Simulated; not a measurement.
Reactions of acetylacetone (keto form), C5H8O2.

Gas-phase electronic energies from the program, PBE0-D4/def2-TZVP geometries. CBS: MP2 limit from def2 TZ/QZ plus the TZ coupled-cluster correction, frozen cores. This one scheme is used for every species. Functionals use def2-TZVPP. B3LYP here is the variant with VWN-RPA as its local correlation; programs differ in this. Elements past krypton have def2 core potentials. For Br, Ga, In, Mg, Se outer-core shells are correlated without core-valence functions, which leaves a few kJ/mol of doubt a bond. Scalar relativity is left out up to krypton. Each species was taken in one conformer, which may not be the lowest.

| reaction | B3LYP-D4 (kJ/mol) | PBE-D4 (kJ/mol) | HF/CBS(def2) (kJ/mol) | ωB97M-V (kJ/mol) | CCSD(T)/CBS(def2) (kJ/mol) |
| --- | --- | --- | --- | --- | --- |
| `CC(=O)CC(C)=O` + `[OH][InH2]` → `C[O][InH2]` + `CC(=O)CC=O` | 90 | 94 | 82 | 96 | 97 |
| `CC(=O)CC(C)=O` + H–F → `CC(=O)F` + `CC(C)=O` | -31 | -30 | -48 | -32 | -17 |
| `CC(=O)CC(C)=O` + `[OH][Mg][Cl]` → `C[O][Mg][Cl]` + `CC(=O)CC=O` | 88 | 91 | 75 | 94 | 95 |
| `CC(=O)CC(C)=O` + `FC([SiH3])Br` → `CC(F)([SiH3])Br` + `CC(=O)CC=O` | 16 | 17 | 18 | 15 | 13 |
| `CC(=O)CC(C)=O` + CH₃OH → `COC(C)=O` + `CC(C)=O` | -64 | -62 | -75 | -65 | -59 |
| `CC(=O)CC(C)=O` + `[OH][Ga]([SH])[O][SiH3]` → `C[O][Ga]([SH])[O][SiH3]` + `CC(=O)CC=O` | 89 | 95 | 81 | 96 | 97 |
| `CC(=O)CC(C)=O` + `CCC` → `CC(=O)CC(=O)C(C)C` + CH₄ | -12 | -11 | 1 | -13 | -14 |
| `CC(=O)CC(C)=O` + `C[SeH]` → `C[Se]C(C)=O` + `CC(C)=O` | -21 | -26 | -1 | -12 | -16 |
| `CC(=O)CC(C)=O` + `C#C` → `C#CCC(C)=O` + `CC=O` | 9 | 8 | 3 | 12 | 14 |
| `CC(=O)CC(C)=O` + `FCF` → `CC(=O)C(F)F` + `CC(C)=O` | 5 | 6 | -2 | 1 | 4 |

Largest T1 diagnostic: 0.017, for `[OH][InH2]`.

Wall-clock times of runs on species here (2 to 21 atoms): PBE-D4/def2-TZVPP single point (25 runs), 0.2 to 4.2 s each on 2 to 8 threads, plus one NVIDIA H100 GPU for 2 of the runs; PBE0-D4/def2-TZVP vibrational analysis (20 runs), 1.2 s to 3.7 min each on 2 to 8 threads. They ran on various AMD EPYC, Arm Neoverse and Intel Xeon processors (where recorded). Some hosts and some GPUs were shared, and the program was a development build.
